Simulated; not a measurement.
**Question.** Predict a relaxed structure of mer-CrCl3(py)3 (C₁₅H₁₅Cl₃CrN₃), charge 0, quartet, at PBE-D4/def2-SVP.

**Answer.** 
Cartesian coordinates in Å:
```
C -1.8099 -0.9939 -0.5546
C -2.4509 -2.1651 -0.9742
C -1.6809 -3.3086 -1.2292
C -0.2939 -3.2379 -1.0385
C 0.2705 -2.0385 -0.5894
C -1.1270 -0.1072 2.7143
C -2.0233 -0.0625 3.7879
C -2.7202 1.1271 4.0409
C -2.4872 2.2320 3.2099
C -1.5814 2.1104 2.1509
C 1.3910 0.5983 -2.5329
C 2.2891 0.5495 -3.6049
C 3.6581 0.7118 -3.3509
C 4.0758 0.9239 -2.0296
C 3.1206 0.9523 -1.0081
Cl 1.8677 -0.4595 1.5982
Cl -1.0740 2.0187 -1.0269
Cl 1.4116 2.8009 1.0569
Cr 0.4474 0.8847 0.3278
N -0.4740 -0.9346 -0.3574
N -0.9189 0.9569 1.9104
N 1.8030 0.7880 -1.2616
H -2.3515 -0.0481 -0.4004
H -3.5425 -2.1671 -1.1056
H -2.1551 -4.2413 -1.5715
H 0.3558 -4.1054 -1.2241
H 1.3429 -1.9408 -0.3613
H -0.5173 -0.9963 2.4945
H -2.1586 -0.9531 4.4183
H -3.4299 1.1949 4.8797
H -2.9990 3.1910 3.3740
H -1.3577 2.9373 1.4624
H 0.3025 0.5245 -2.6747
H 1.9081 0.3953 -4.6246
H 4.3894 0.6813 -4.1731
H 5.1364 1.0701 -1.7798
H 3.3835 1.1109 0.0471
```
The metal has 6 neighbours: Cl 2.33 Å, Cl 2.33 Å, Cl 2.27 Å, N 2.15 Å, N 2.09 Å, N 2.09 Å. This is one stationary point.

Single mean-field runs in def2-SVP are fitted with def2-universal-jkfit.

Cost: the PBE-D4/def2-SVP relaxation behind this (37 atoms in its input) took 20 s of wall time on one NVIDIA H100 GPU, with 4 threads of AMD EPYC 7R13. The command was `dft run in.yaml --threads 4 --pin off --events-out ev --progress --plain --max-ram 46080MiB --backend cuda --devices 0, --max-vram 37GiB`. The host and GPU were shared, so the time is rough. The program was a development build.
